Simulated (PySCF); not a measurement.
Isomers of C3H8N2OSi, mass 116.041 u with the commonest isotopes. The calculation used PySCF 2.14.0, PBE0-D3(BJ)/def2-SVP geometry optimisation, gas phase. One conformer each, none proved a minimum here; rigid rotors.

Task: Order these by rotational constant A, smallest first.
A. `[O:1]=[CH:2][SiH:3]1[NH:4][CH2:5][CH2:6][NH:7]1` with O1–C2–Si3–N4 110°, C2–Si3–N4–C5 102°, Si3–N4–C5–C6 31°, N4–C5–C6–N7 -38°, C5–C6–N7–Si3 30°
B. `[O:1]=[CH:2][N:3]1[CH2:4][CH2:5][NH:6][SiH2:7]1` with O1–C2–N3–C4 -177°, C2–N3–C4–C5 -158°, N3–C4–C5–N6 -37°, C4–C5–N6–Si7 36°, C5–N6–Si7–N3 -19°
C. `[H]/[N:7]=[CH:6]/[SiH2:5][NH:4][C:2]([CH3:1])=[O:3]` with C1–C2–N4–Si5 -179°, C2–N4–Si5–C6 180°, N4–Si5–C6–N7 1°

Result: B (4198 MHz), C (4493 MHz), A (5001 MHz).

Task: Order these by radius of gyration √(Σ m r²/M), smallest first.
A. `[O:1]=[CH:2][N:3]1[CH2:4][CH2:5][NH:6][SiH2:7]1` with O1–C2–N3–C4 -177°, C2–N3–C4–C5 -158°, N3–C4–C5–N6 -37°, C4–C5–N6–Si7 36°, C5–N6–Si7–N3 -19°
B. `[O:1]=[CH:2][SiH:3]1[NH:4][CH2:5][CH2:6][NH:7]1` with O1–C2–Si3–N4 110°, C2–Si3–N4–C5 102°, Si3–N4–C5–C6 31°, N4–C5–C6–N7 -38°, C5–C6–N7–Si3 30°
C. `[H]/[N:7]=[CH:6]/[SiH2:5][NH:4][C:2]([CH3:1])=[O:3]` with C1–C2–N4–Si5 -179°, C2–N4–Si5–C6 180°, N4–Si5–C6–N7 1°

Result: A (1.829 Å), B (1.938 Å), C (2.108 Å).

Task: Order these by rotational constant C, smallest first.
A. `[O:1]=[CH:2][N:3]1[CH2:4][CH2:5][NH:6][SiH2:7]1` with O1–C2–N3–C4 -177°, C2–N3–C4–C5 -158°, N3–C4–C5–N6 -37°, C4–C5–N6–Si7 36°, C5–N6–Si7–N3 -19°
B. `[H]/[N:7]=[CH:6]/[SiH2:5][NH:4][C:2]([CH3:1])=[O:3]` with C1–C2–N4–Si5 -179°, C2–N4–Si5–C6 180°, N4–Si5–C6–N7 1°
C. `[O:1]=[CH:2][SiH:3]1[NH:4][CH2:5][CH2:6][NH:7]1` with O1–C2–Si3–N4 110°, C2–Si3–N4–C5 102°, Si3–N4–C5–C6 31°, N4–C5–C6–N7 -38°, C5–C6–N7–Si3 30°

Result: B (988.6 MHz), C (1242 MHz), A (1332 MHz).

```json
{"SMILES": "O=CN1CCN[SiH2]1", "point group": "C1", "Ia (u·Å²)": "120.39", "Ib (u·Å²)": "276.65", "Ic (u·Å²)": "379.51", "κ": "-0.65", "μa (D)": "4.08", "μb (D)": "1.73", "μc (D)": "0.24"}
{"SMILES": "[H]/N=C/[SiH2]NC(C)=O", "point group": "near Cs", "Ia (u·Å²)": "112.48", "Ib (u·Å²)": "407.88", "Ic (u·Å²)": "511.19", "κ": "-0.86", "μa (D)": "2.94", "μb (D)": "2.42", "μc (D)": "0.06"}
{"SMILES": "O=C[SiH]1NCCN1", "point group": "C1", "Ia (u·Å²)": "101.06", "Ib (u·Å²)": "363.75", "Ic (u·Å²)": "406.78", "κ": "-0.92", "μa (D)": "3.20", "μb (D)": "0.18", "μc (D)": "0.63"}
```

Time and hardware: 3 timed runs behind this (PBE0-D3(BJ)/def2-SVP geometry optimisation; inputs of 15 atoms) took 90 s to 3.2 min of wall time each, on one thread of various Arm Neoverse and Intel Xeon processors. The hosts were shared with other jobs, which can slow a run.
